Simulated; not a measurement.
Computed with an electronic-structure code on PBE0-D4/def2-TZVP structures; ΔE is electronic, products minus reactants. CBS: MP2 limit from def2 TZ/QZ plus the TZ coupled-cluster correction, frozen cores. Functionals use def2-TZVPP. B3LYP here is the variant with VWN-RPA as its local correlation; programs differ in this. Each species was taken in one conformer, which may not be the lowest.

Reaction (redistribution): `F[Si]O[SiH3]` + `CSC#[C][AlH2]` → `CS[Si]O[SiH3]` + `FC#[C][AlH2]`

`F[Si]O[SiH3]`:

Z-matrix (Å, degrees):
```
Si
O 1 1.657
H 1 1.482 2 107.7
H 1 1.483 2 109.7 3 119.6
H 1 1.483 2 109.7 3 -119.6
Si 2 1.630 1 146.4 3 179.5
F 6 1.617 2 101.9 1 -0.0
```

`CSC#[C][AlH2]`:

Cartesian coordinates in Å:
```
C 0.994 1.011 -1.991
S 0.471 -0.713 -1.829
C -0.101 -0.734 -0.268
C -0.534 -0.804 0.873
Al -1.200 -0.905 2.640
H 1.774 1.239 -1.267
H 0.143 1.678 -1.861
H 1.390 1.112 -3.002
H -1.173 0.399 3.536
H -1.765 -2.283 3.170
```

`CS[Si]O[SiH3]`:

Cartesian coordinates in Å:
```
C -0.483 -2.157 -0.332
S 1.253 -2.027 -0.833
Si 1.883 0.001 -0.573
O 0.507 0.714 0.006
Si -0.042 2.186 0.499
H -0.850 -1.192 0.012
H -0.560 -2.891 0.469
H -1.069 -2.492 -1.187
H -1.172 2.587 -0.374
H 1.042 3.198 0.412
H -0.509 2.072 1.902
```

`FC#[C][AlH2]`:

Cartesian coordinates in Å:
```
F -1.765 1.487 -2.015
C -1.037 0.871 -1.181
C -0.341 0.284 -0.385
Al 0.754 -0.634 0.860
H 1.496 -1.950 0.397
H 0.893 -0.057 2.324
```

```csv
level,ΔE (eV),difference from CCSD(T)/CBS
PBE-D4,1.90,-0.20
r2SCAN-D4,2.02,-0.08
PBE0-D4,1.93,-0.17
B3LYP-D4,2.05,-0.05
ωB97X-V,2.02,-0.08
ωB97M-V,2.05,-0.05
B2PLYP,2.13,0.03
PBE,1.93,-0.17
r2SCAN,2.03,-0.07
PBE0,1.96,-0.14
B3LYP,2.09,-0.01
HF/def2-TZVPP,2.15,0.05
MP2/def2-TZVPP,2.18,0.08
SCS-MP2/def2-TZVPP,2.17,0.07
CCSD/def2-TZVPP,2.09,-0.01
CCSD(T)/def2-TZVPP,2.07,-0.03
HF/def2-QZVPP,2.18,0.08
MP2/def2-QZVPP,2.21,0.11
SCS-MP2/def2-QZVPP,2.19,0.09
HF/CBS(def2),2.18,0.08
MP2/CBS(def2),2.21,0.11
CCSD/CBS(def2),2.12,0.02
CCSD(T)/CBS,2.10,0
```

Largest T1 diagnostic among the species: 0.014.

The D4 term adds −0.04 eV with B3LYP and −0.03 eV with PBE0; it sums over pairs of atoms, weighted by their polarisabilities, and B3LYP, whose exchange is more repulsive, gets the larger term.

CCSD(T)/CBS has its own doubt, a few kJ/mol and more with outer-core shells, so smaller differences from it don't rank the levels.

Wall-clock times of runs on species here (6 to 11 atoms): PBE-D4/def2-TZVPP single point (4 runs), 1.8 to 2.3 s each; r2SCAN-D4/def2-TZVPP single point (4 runs), 3.3 to 4.2 s each; B97M-V/def2-TZVPP single point (3 runs), 5.5 to 6.5 s each; wB97M-V/def2-TZVPP single point (4 runs), 7.5 to 11 s each; PBE0-D4/def2-TZVP relaxation (4 runs), 11 to 84 s each; PBE0-D4/def2-TZVP vibrational analysis (3 runs), 56 s to 2.1 min each. They ran on 2 to 4 threads of Arm Neoverse V1 or Intel Xeon Platinum 8488C (where recorded). Some hosts were shared, so the times are rough. The program was a development build.
